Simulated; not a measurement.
Valence configurations of the plutonium ion Pu2+ (all share [Rn]). Method: scalar-relativistic Kohn-Sham, PBE, spin-unpolarised, spherical densities, point nucleus; computed with a radial shooting solver on a logarithmic mesh with Libxc functionals. Energies are relative to 5f6; eigenvalues in eV.

valence,E (eV),e(5f),e(6d),e(7p),e(7s)
5f6,0.000,-15.214,-,-,-
5f4 7p2,20.058,-28.405,-,-13.340,-
5f5 7p1,7.593,-21.559,-,-11.703,-
5f5 7s1,2.286,-20.186,-,-,-16.204
5f3 7p3,38.019,-35.593,-,-14.792,-
5f3 6d2 7p1,22.772,-29.289,-19.141,-12.466,-
5f5 6d1,3.155,-18.609,-14.408,-,-
5f5.5 6d0.5,1.310,-16.871,-13.778,-,-
5f4 6d2,8.598,-22.277,-15.663,-,-
5f2.5 7s0.5 7p3,45.710,-38.676,-,-15.211,-22.180

NIST lists [Rn] 5f6 as the ground configuration; this level of theory agrees among the configurations tried. The energies are those of spherical spin-averaged densities, not of single terms.

Cost: 10 timed runs behind this took 0.18 to 0.2 s of wall time each (median 0.19 s), on one thread (processor not recorded).
